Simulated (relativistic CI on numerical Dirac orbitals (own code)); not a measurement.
**Fr XVII: q coefficients and field-shift factors**

Computed by Dirac-Coulomb-Breit CI, KLI orbitals optimised for each configuration, derivatives by finite differences, unscaled Slater integrals, QED left out (own radial code, finite nucleus).

Configurations in the expansion (outside the closed core [Kr] 4d10 4f14): 5s2 5p6 5d3, 5s2 5p6 5d2 5f, 5s2 5p5 5d4, 5s2 5p6 5d2 6s, 5s2 5p6 5d 5f2, 5s2 5p6 5d2 6p, 5s 5p6 5d4, 5s2 5p6 5d 6s2. Levels of other configurations are missing.

With x = (α/α₀)² − 1 an excitation energy changes as ω = ω₀ + qx; K = 2q/ω₀ is the relative enhancement. Terms are leading LS components, so labels can repeat. The field-shift factor is F = δν/δ⟨r²⟩ for the transition from the lowest level.

Lowest level 5s2 5p6 5d3 4F_3/2.

```
              Level  ω₀ (cm⁻¹)  q (cm⁻¹)  F (GHz/fm²)
 5s2 5p6 5d3 4F_5/2      39443     49130         4.25
 5s2 5p6 5d3 4P_3/2      50255     45520         4.03
 5s2 5p6 5d3 4F_7/2      54846     53460         4.78
 5s2 5p6 5d3 4P_1/2      57582     47850          4.1
 5s2 5p6 5d3 2G_9/2      58554     49480          4.8
 5s2 5p6 5d3 4P_5/2      86679     62800         5.27
 5s2 5p6 5d3 4F_7/2      95425     95100         8.59
 5s2 5p6 5d3 4F_9/2     101777     99450         9.39
 5s2 5p6 5d3 4P_3/2     107413     98150         8.29
 5s2 5p6 5d3 2P_1/2     111753     98460         9.75
5s2 5p6 5d3 2H_11/2     119152     98760         9.94
 5s2 5p6 5d3 2D_5/2     119251     89860         7.01
 5s2 5p6 5d3 2F_5/2     126527    100800          8.8
```

At this charge energies of transitions that change n are usually good to better than 1 %, and those within a shell (Δn = 0) to a few per cent. Terms inside the open d or f shell come out 10 to 20 % too wide with unscaled integrals.

(1) Which transition from the lowest level has the largest |K|?

## Answers

(1) 5s2 5p6 5d3 4F_5/2 at 39443 cm⁻¹, K = 2.49.
